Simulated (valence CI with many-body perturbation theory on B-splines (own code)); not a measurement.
**No LIII: M1 decay**

Computed by relativistic CI+MBPT: four valence electrons over a frozen Dirac-Fock core [Kr] 4d10, a basis of 8 s, 8 p, 9 d, 9 f, 6 g, 3 h, 2 i functions for each j, with the one-electron correlation potential Σ1, the two-electron term Σ2, the three-electron term Σ3, Breit, model QED; selected CI, second order for the rest, scaled by the run's own slope (own B-spline code, finite nucleus).

The last digits are not significant, and no measured levels were compared; by estimate large intervals hold to a few tenths of a per cent, small ones and those within an open d or f shell to about a per cent. Core correlation moves these levels by up to 13000 cm⁻¹, and in measured spectra 5 to 20 % of such shifts remained as error; rates that hang on mixing are uncertain with them. Only levels of the ground parity were solved; by the run's estimate the other parity begins above the list, which can be wrong where configurations are misplaced.

Lines 51 to 100 of 120 in falling wavelength, among levels below 641730 cm⁻¹, chosen from the decays that carry over 1 % of a level's rate. Wavelengths and rates use the calculated energies. Weak lines are less certain than strong ones. Lines between different terms over intervals too small for the method are left out, as are lines whose strength nearly cancels. Branching is blank where the lifetime is uncertain.

Levels are named by their leading jj configuration (3d3/2^4 stands for four electrons in 3d with j = 3/2), which in mixed levels can hold well under half, so a name can repeat and another be missing. Letters in brackets count levels of one name in rising energy.

| λ vac (Å) | Upper | Lower | Type | A (s⁻¹) | Branch % |
| --- | --- | --- | --- | --- | --- |
| 568.0 | (4f5/2^2 4f7/2^2) J=7 [a] | (4f5/2^3 4f7/2) J=7 | M1 | 7.25e+04 | 38.0 |
| 555.6 | (4f5/2^3 4f7/2) J=6 [b] | (4f5/2^3 4f7/2) J=5 [a] | M1 | 3.58e+03 | 60.2 |
| 552.9 | (4f5/2^3 4f7/2) J=3 [a] | (4f5/2^4) J=2 | M1 | 7.72e+03 | 12.0 |
| 551.4 | (4f5/2^2 4f7/2^2) J=3 [a] | (4f5/2^3 4f7/2) J=2 [b] | M1 | 1.55e+04 | 5.6 |
| 550.2 | (4f5/2^2 4f7/2^2) J=4 [a] | (4f5/2^3 4f7/2) J=3 [b] | M1 | 4.76e+03 | 1.3 |
| 548.1 | (4f5/2^2 4f7/2^2) J=8 [a] | (4f5/2^3 4f7/2) J=8 | M1 | 1.16e+05 | 68.2 |
| 542.9 | (4f5/2^2 4f7/2^2) J=7 [a] | (4f5/2^3 4f7/2) J=6 [a] | M1 | 1.17e+05 | 61.3 |
| 542.1 | (4f5/2^3 4f7/2) J=2 [a] | (4f5/2^4) J=2 | M1 | 8.43e+04 | 99.9 |
| 541.1 | (4f5/2^2 4f7/2^2) J=4 [b] | (4f5/2^3 4f7/2) J=5 [b] | M1 | 1.49e+04 | 8.6 |
| 532.4 | (4f5/2^2 4f7/2^2) J=8 [a] | (4f5/2^3 4f7/2) J=7 | M1 | 5.39e+04 | 31.8 |
| 526.0 | (4f5/2^2 4f7/2^2) J=2 [a] | (4f5/2^3 4f7/2) J=3 [b] | M1 | 6.03e+04 | 20.1 |
| 522.9 | (4f5/2^3 4f7/2) J=3 [b] | (4f5/2^4) J=2 | M1 | 1.88e+05 | 94.4 |
| 522.6 | (4f5/2^2 4f7/2^2) J=1 [a] | (4f5/2^3 4f7/2) J=2 [b] | M1 | 9.73e+04 |  |
| 520.4 | (4f5/2^2 4f7/2^2) J=4 [a] | (4f5/2^3 4f7/2) J=3 [a] | M1 | 8.24e+04 | 22.0 |
| 517.6 | (4f5/2^2 4f7/2^2) J=5 [b] | (4f5/2^3 4f7/2) J=5 [b] | M1 | 7.12e+04 | 53.1 |
| 516.8 | (4f5/2^2 4f7/2^2) J=3 [a] | (4f5/2^3 4f7/2) J=3 [b] | M1 | 7.33e+03 | 2.7 |
| 513.3 | (4f5/2^2 4f7/2^2) J=6 [b] | (4f5/2^3 4f7/2) J=5 [b] | M1 | 5.11e+04 | 46.6 |
| 513.2 | (4f5/2^2 4f7/2^2) J=2 [b] | (4f5/2^3 4f7/2) J=2 [b] | M1 | 1.49e+05 | 61.0 |
| 499.3 | (4f5/2^2 4f7/2^2) J=3 [a] | (4f5/2^3 4f7/2) J=2 [a] | M1 | 1.55e+05 | 56.4 |
| 498.7 | (4f5/2^2 4f7/2^2) J=2 [a] | (4f5/2^3 4f7/2) J=3 [a] | M1 | 5.56e+04 | 18.5 |
| 493.0 | (4f5/2^3 4f7/2) J=5 [c] | (4f5/2^3 4f7/2) J=5 [a] | M1 | 2.60e+03 | 14.0 |
| 491.7 | (4f5/2^3 4f7/2) J=2 [b] | (4f5/2^4) J=2 | M1 | 3.13e+04 | 99.2 |
| 490.5 | (4f5/2^2 4f7/2^2) J=3 [a] | (4f5/2^3 4f7/2) J=3 [a] | M1 | 8.44e+04 | 30.7 |
| 490.1 | (4f5/2^2 4f7/2^2) J=4 [c] | (4f5/2^3 4f7/2) J=5 [b] | M1 | 3.49e+03 | 1.3 |
| 487.1 | (4f5/2^2 4f7/2^2) J=6 [a] | (4f5/2^3 4f7/2) J=5 [a] | M1 | 3.29e+05 | 91.1 |
| 485.4 | (4f5/2^3 4f7/2) J=4 [a] | (4f5/2^4) J=4 | M1 | 1.56e+05 | 99.8 |
| 485.2 | (4f5/2^2 4f7/2^2) J=5 [a] | (4f5/2^3 4f7/2) J=6 [a] | M1 | 9.99e+03 | 3.6 |
| 483.2 | (4f5/2^2 4f7/2^2) J=2 [b] | (4f5/2^3 4f7/2) J=3 [b] | M1 | 2.33e+04 | 9.6 |
| 467.8 | (4f5/2^2 4f7/2^2) J=2 [b] | (4f5/2^3 4f7/2) J=2 [a] | M1 | 7.00e+04 | 28.8 |
| 465.5 | (4f5/2^2 4f7/2^2) J=2 [a] | (4f5/2^3 4f7/2) J=1 [a] | M1 | 1.82e+05 | 60.5 |
| 464.4 | (4f5/2^2 4f7/2^2) J=2 [c] | (4f5/2^3 4f7/2) J=2 [b] | M1 | 1.98e+04 | 7.0 |
| 462.2 | (4f5/2^2 4f7/2^2) J=9 | (4f5/2^3 4f7/2) J=8 | M1 | 1.27e+05 | 99.8 |
| 460.9 | (4f5/2^2 4f7/2^2) J=4 [b] | (4f5/2^3 4f7/2) J=3 [b] | M1 | 5.90e+04 | 33.9 |
| 457.2 | (4f5/2^2 4f7/2^2) J=4 [a] | (4f5/2^3 4f7/2) J=4 [a] | M1 | 2.16e+05 | 57.5 |
| 450.0 | (4f5/2^2 4f7/2^2) J=5 [a] | (4f5/2^3 4f7/2) J=4 [a] | M1 | 1.73e+05 | 62.5 |
| 443.3 | (4f5/2^2 4f7/2^2) J=3 [b] | (4f5/2^3 4f7/2) J=2 [b] | M1 | 2.48e+04 | 20.2 |
| 442.3 | (4f5/2^2 4f7/2^2) J=8 [b] | (4f5/2^3 4f7/2) J=7 | M1 | 6.24e+04 | 97.5 |
| 439.9 | (4f5/2^2 4f7/2^2) J=4 [b] | (4f5/2^3 4f7/2) J=3 [a] | M1 | 5.10e+04 | 29.3 |
| 439.7 | (4f5/2^2 4f7/2^2) J=2 [c] | (4f5/2^3 4f7/2) J=3 [b] | M1 | 5.74e+04 | 20.2 |
| 438.2 | (4f5/2^2 4f7/2^2) J=1 [a] | (4f5/2^3 4f7/2) J=1 [a] | M1 | 1.01e+05 |  |
| 433.9 | (4f5/2^2 4f7/2^2) J=3 [a] | (4f5/2^3 4f7/2) J=4 [a] | M1 | 1.13e+04 | 4.1 |
| 429.9 | (4f5/2^3 4f7/2) J=3 [a] | (4f5/2^4) J=4 | M1 | 5.63e+04 | 87.4 |
| 426.9 | (4f5/2^2 4f7/2^2) J=2 [c] | (4f5/2^3 4f7/2) J=2 [a] | M1 | 8.70e+04 | 30.6 |
| 423.4 | (4f5/2^2 4f7/2^2) J=4 [c] | (4f5/2^3 4f7/2) J=3 [b] | M1 | 2.16e+05 | 79.1 |
| 420.7 | (4f5/2^2 4f7/2^2) J=3 [b] | (4f5/2^3 4f7/2) J=3 [b] | M1 | 2.17e+04 | 17.7 |
| 420.5 | (4f5/2^2 4f7/2^2) J=2 [c] | (4f5/2^3 4f7/2) J=3 [a] | M1 | 8.14e+04 | 28.7 |
| 417.2 | (4f5/2^2 4f7/2^2) J=6 [b] | (4f5/2^3 4f7/2) J=7 | M1 | 2.54e+03 | 2.3 |
| 411.5 | (4f5/2^3 4f7/2) J=3 [b] | (4f5/2^4) J=4 | M1 | 1.11e+04 | 5.5 |
| 409.0 | (4f5/2^2 4f7/2^2) J=3 [b] | (4f5/2^3 4f7/2) J=2 [a] | M1 | 2.72e+04 | 22.3 |
| 406.1 | (4f5/2^2 4f7/2^2) J=5 [b] | (4f5/2^3 4f7/2) J=6 [a] | M1 | 5.05e+04 | 37.7 |

Time and hardware: the calculation behind this took 4.4 min of wall time on one thread of Intel Xeon at 2.3 GHz. The host was shared with other jobs.
